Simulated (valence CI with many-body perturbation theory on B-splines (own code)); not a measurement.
**Forbidden lines of Fm²⁷⁺**

Computed by configuration interaction combined with many-body perturbation theory (CI+MBPT): five valence electrons over a frozen Dirac-Fock core [Xe] 4f14, radial functions for each j: 7 s, 7 p, 8 d, 6 f, 4 g, 1 h, with the one-electron correlation potential Σ1, the two-electron term Σ2, the three-electron term Σ3, Breit, model QED; selected CI, second order for the rest (own B-spline code, finite nucleus).

The last digits are not significant, and no measured levels were compared; by estimate large intervals hold to a few tenths of a per cent, small ones and those within an open d or f shell to about a per cent. Only levels of the ground parity were solved; by the run's estimate the other parity begins above the list, which can be wrong where configurations are misplaced.

Lines 1 to 50 of 120 in falling wavelength, among levels below 637450 cm⁻¹, chosen from the decays that carry over 1 % of a level's rate. Wavelengths and rates use the calculated energies. Electric multipoles are in the length gauge, E1 and E2 with the static RPA response of the core. Weak lines are less certain than strong ones. Lines between different terms over intervals too small for the method are left out, as are lines whose strength nearly cancels. The highest levels of a list are the least certain. Branching is blank where the lifetime is uncertain.

Levels are named by their leading jj configuration (3d3/2^4 stands for four electrons in 3d with j = 3/2), which in mixed levels can hold well under half, so a name can repeat and another be missing. Letters in brackets count levels of one name in rising energy.

```csv
λ vac (Å),Upper,Lower,Type,A (s⁻¹),Branch %
16420,(5d3/2^3 5d5/2^2) J=11/2,(5d3/2^3 5d5/2^2) J=7/2 [a],E2,4.21e-07,
11770,(5d3/2^3 5d5/2^2) J=9/2,(5d3/2^3 5d5/2^2) J=11/2,M1,4.86e+00,5.5
6857,(5d3/2^3 5d5/2^2) J=9/2,(5d3/2^3 5d5/2^2) J=7/2 [a],M1,2.92e+01,32.9
5522,(5d3/2^3 5d5/2^2) J=5/2 [b],(5d3/2^3 5d5/2^2) J=3/2 [a],M1,4.31e+01,2.2
4067,(5d3/2^3 5d5/2^2) J=1/2,(5d3/2^3 5d5/2^2) J=3/2 [a],M1,3.15e+02,66.9
3308,(5d3/2^3 5d5/2^2) J=7/2 [b],(5d3/2^3 5d5/2^2) J=7/2 [a],M1,5.07e+01,4.0
2643,(5d3/2^2 5d5/2^3) J=9/2 [c],(5d3/2^2 5d5/2^3) J=9/2 [b],M1,3.25e+02,1.3
2314,(5d3/2^3 5d5/2^2) J=3/2 [b],(5d3/2^3 5d5/2^2) J=5/2 [b],M1,1.42e+02,2.1
2188,(5d3/2^3 5d5/2^2) J=5/2 [b],(5d3/2^3 5d5/2^2) J=5/2 [a],M1,7.01e+02,35.1
1695,(5d3/2^2 5d5/2^3) J=3/2 [c],(5d3/2^2 5d5/2^3) J=5/2 [c],M1,7.04e+02,2.6
1631,(5d3/2^3 5d5/2^2) J=3/2 [b],(5d3/2^3 5d5/2^2) J=3/2 [a],M1,4.25e+02,6.2
1170,(5d3/2^2 5d5/2^3) J=1/2 [a],(5d3/2^3 5d5/2^2) J=3/2 [b],M1,4.35e+03,5.0
1146,(5d3/2^2 5d5/2^3) J=5/2 [d],(5d3/2^2 5d5/2^3) J=5/2 [b],M1,1.35e+03,2.9
1125,(5d3/2^3 5d5/2^2) J=3/2 [b],(5d3/2^3 5d5/2^2) J=5/2 [a],M1,3.40e+02,5.0
1100,(5d3/2^2 5d5/2^3) J=3/2 [a],(5d3/2^3 5d5/2^2) J=3/2 [b],M1,2.21e+03,1.8
1081,(5d3/2^2 5d5/2^3) J=5/2 [b],(5d3/2^3 5d5/2^2) J=3/2 [b],M1,2.74e+03,4.1
934.1,(5d3/2^2 5d5/2^3) J=5/2 [d],(5d3/2^2 5d5/2^3) J=7/2 [a],M1,1.76e+03,3.7
894.5,(5d3/2^2 5d5/2^3) J=5/2 [c],(5d3/2^3 5d5/2^2) J=3/2 [b],M1,1.52e+04,17.9
881.6,(5d3/2^2 5d5/2^3) J=9/2 [a],(5d3/2^3 5d5/2^2) J=7/2 [b],M1,6.22e+03,13.3
863.0,(5d3/2^2 5d5/2^3) J=7/2 [a],(5d3/2^3 5d5/2^2) J=5/2 [b],M1,1.09e+04,15.7
861.8,(5d3/2^2 5d5/2^3) J=5/2 [a],(5d3/2^3 5d5/2^2) J=3/2 [a],M1,2.48e+03,2.0
840.4,(5d3/2^2 5d5/2^3) J=5/2 [a],(5d3/2^3 5d5/2^2) J=7/2 [a],M1,8.01e+03,6.4
836.6,(5d3/2 5d5/2^4) J=3/2 [a],(5d3/2^2 5d5/2^3) J=1/2 [b],M1,2.17e+03,1.3
829.5,(5d3/2^3 5d5/2^2) J=5/2 [a],(5d3/2^4 5d5/2) J=5/2,M1,5.82e+04,100.0
818.4,(5d3/2^2 5d5/2^3) J=1/2 [a],(5d3/2^3 5d5/2^2) J=1/2,M1,2.46e+04,28.4
817.4,(5d3/2^2 5d5/2^3) J=7/2 [a],(5d3/2^3 5d5/2^2) J=9/2,M1,1.56e+04,22.4
802.0,(5d3/2^2 5d5/2^3) J=1/2 [b],(5d3/2^3 5d5/2^2) J=3/2 [b],M1,1.64e+03,2.6
790.8,(5d3/2^2 5d5/2^3) J=11/2,(5d3/2^3 5d5/2^2) J=9/2,M1,6.90e+03,14.7
790.5,(5d3/2^2 5d5/2^3) J=5/2 [b],(5d3/2^3 5d5/2^2) J=7/2 [b],M1,7.41e+03,11.0
783.7,(5d3/2 5d5/2^4) J=7/2 [a],(5d3/2^2 5d5/2^3) J=5/2 [c],M1,1.13e+04,8.4
783.4,(5d3/2^2 5d5/2^3) J=3/2 [a],(5d3/2^3 5d5/2^2) J=1/2,M1,5.56e+03,4.5
774.8,(5d3/2^2 5d5/2^3) J=9/2 [a],(5d3/2^3 5d5/2^2) J=9/2,M1,5.40e+02,1.2
771.1,(5d3/2 5d5/2^4) J=5/2 [a],(5d3/2^2 5d5/2^3) J=3/2 [a],M1,1.36e+04,6.9
768.4,(5d3/2 5d5/2^4) J=9/2,(5d3/2^2 5d5/2^3) J=7/2 [c],M1,9.32e+03,9.7
755.1,(5d3/2 5d5/2^4) J=3/2 [a],(5d3/2^2 5d5/2^3) J=5/2 [c],M1,1.22e+04,7.3
750.6,(5d3/2 5d5/2^4) J=7/2 [a],(5d3/2^2 5d5/2^3) J=9/2 [b],M1,1.04e+04,7.7
745.6,(5d3/2^2 5d5/2^3) J=3/2 [a],(5d3/2^3 5d5/2^2) J=5/2 [b],M1,2.11e+04,17.2
741.0,(5d3/2^2 5d5/2^3) J=11/2,(5d3/2^3 5d5/2^2) J=11/2,M1,4.01e+04,85.3
737.1,(5d3/2^2 5d5/2^3) J=5/2 [b],(5d3/2^3 5d5/2^2) J=5/2 [b],M1,2.47e+04,36.5
730.3,(5d3/2^2 5d5/2^3) J=7/2 [a],(5d3/2^3 5d5/2^2) J=7/2 [a],M1,2.52e+04,36.3
726.9,(5d3/2^2 5d5/2^3) J=9/2 [a],(5d3/2^3 5d5/2^2) J=11/2,M1,1.55e+04,33.3
720.6,(5d3/2 5d5/2^4) J=5/2 [b],(5d3/2^2 5d5/2^3) J=7/2 [c],M1,6.39e+03,5.9
715.9,(5d3/2 5d5/2^4) J=11/2,(5d3/2^2 5d5/2^3) J=9/2 [b],M1,9.48e+03,8.8
713.3,(5d3/2^2 5d5/2^3) J=9/2 [b],(5d3/2^3 5d5/2^2) J=7/2 [b],M1,7.16e+03,8.8
696.5,(5d3/2^2 5d5/2^3) J=7/2 [b],(5d3/2^3 5d5/2^2) J=7/2 [b],M1,8.17e+03,33.4
696.2,(5d3/2^2 5d5/2^3) J=5/2 [a],(5d3/2^3 5d5/2^2) J=5/2 [a],M1,1.14e+05,91.3
696.1,(5d3/2^2 5d5/2^3) J=9/2 [a],(5d3/2^3 5d5/2^2) J=7/2 [a],M1,2.42e+04,51.9
688.7,(5d3/2^3 5d5/2^2) J=7/2 [a],(5d3/2^4 5d5/2) J=5/2,M1,2.88e+04,99.3
685.7,(5d3/2^2 5d5/2^3) J=5/2 [c],(5d3/2^3 5d5/2^2) J=7/2 [b],M1,2.37e+04,28.1
681.3,(5d3/2^2 5d5/2^3) J=1/2 [a],(5d3/2^3 5d5/2^2) J=3/2 [a],M1,5.76e+04,66.4
```

Timing: the run behind this took 5.7 min on one thread of Arm Neoverse V1. The host was shared with other jobs.
